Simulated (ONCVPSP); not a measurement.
Varying the ONCV potential for neptunium

Base potential:

ONCVPSP 4.0.1 input, shortened (lines: element, Z, core and valence counts, functional; n l f; lmax; l rc ep ncon nbas qcut; lloc lpopt rc5 dvloc0; l nproj debl; icmod fcfact rcfact), PBEsol, scalar-relativistic:

```
  Np 93.00   15    3  -116133      upf
    1    0    2.00
    2    0    2.00
    2    1    6.00
    3    0    2.00
    3    1    6.00
    3    2   10.00
    4    0    2.00
    4    1    6.00
    4    2   10.00
    4    3   14.00
    5    0    2.00
    5    1    6.00
    5    2   10.00
    6    0    2.00
    6    1    6.00
    5    3    4.00
    6    2    2.00
    7    0    1.00
    3
    0    3.75    0.00    4    7    1.30
    1    4.05    0.19    4    7    1.60
    2    3.35    0.00    3    7    5.30
    3    1.15    0.00    4    7    8.50
    4    5    1.05    0.00
    0    2    3.40
    1    2    2.60
    2    2    0.50
    3    2    1.60
    1    0.15    0.00
```

In the p channel the program set the typed energies aside and used 0.050, 2.650 Ha.

All-electron outer shells of the reference configuration (PBEsol, scalar-relativistic, ld1.x):

```
shell  level (eV)  outermost node (bohr)  outermost maximum (bohr)
   6p      -23.23                   0.87                      1.58
   7s       -4.02                   1.71                      3.46
   5f       -3.49                   0.43                      1.02
   6d       -1.84                   1.05                      2.41
```

Cutoffs, loose and tight: the cutoffs (Ha) at which the residual kinetic energy of the hardest occupied pseudo-wave falls to 1 and 0.1 mHa per electron. They do not see the model core or the augmentation charge, which bear on the density cutoff. Test errors are all-electron minus pseudo excitation energies from the reference, over the configurations 5f4 6d1 7s2; 5f4 6d1 7s1; 5f4 6d1 7s0; 5f3 6d2 7s2. A dash means not determined; rows that change the core or the reference have their own tests. The largest error is taken over the tests solved by every variant that gives reliable tests at all: 5f4 6d1 7s0; 5f4 6d1 7s1; 5f4 6d1 7s2.

A true bound ghost makes a file unfit for plane-wave use even where its test errors are small: the radial tests pick states by their node count and pass the ghost by.

```csv
change,outcome,"cutoff, loose","cutoff, tight",bound ghosts,GHOST(+) flags above zero,largest test error (meV)
base,"generated, projector energies reset by the program",140 Ha,161 Ha,"s, p, f","s, p, d, f",-101
f: debl 0.4,"generated, projector energies reset by the program",140 Ha,161 Ha,"s, p, f","s, p, d, f",-101
p: rc 4.28,"generated, projector energies reset by the program",140 Ha,161 Ha,"s, p, f","s, d, f",-101
"d: ncon 5, nbas 9","generated, projector energies reset by the program",140 Ha,161 Ha,"s, p, f","s, p, d, f",-101
```

**Question.** What comes out with this change to the base: all radii but the core radius scaled by about 1.29 (s 4.86, p 5.24, d 4.34, f 1.48 bohr); local potential polynomial inside 1.36 bohr (lpopt 5, dvloc0 0 Ha)?

**Answer.** outcome: generated, projector energies reset by the program; cutoff, loose: 70 Ha; cutoff, tight: 93 Ha; bound ghosts: s, p; GHOST(+) flags above zero: p, d; largest test error (meV): -206.

**Question.** What comes out with this change to the base: f: qcut 7.6?

**Answer.** outcome: generated, projector energies reset by the program; cutoff, loose: 147 Ha; cutoff, tight: 170 Ha; bound ghosts: s, p, f; GHOST(+) flags above zero: s, p, d; largest test error (meV): -101.

**Question.** What comes out with this change to the base: functional LDA (Perdew-Wang 92)?

**Answer.** outcome: generated, projector energies reset by the program; cutoff, loose: 140 Ha; cutoff, tight: 161 Ha; bound ghosts: s, p, f; GHOST(+) flags above zero: s, p, d, f; largest test error (meV): -76.

Time and hardware: 7 timed runs behind this took 8.4 to 9.8 s of wall time each (median 8.8 s), on one thread (processor not recorded).
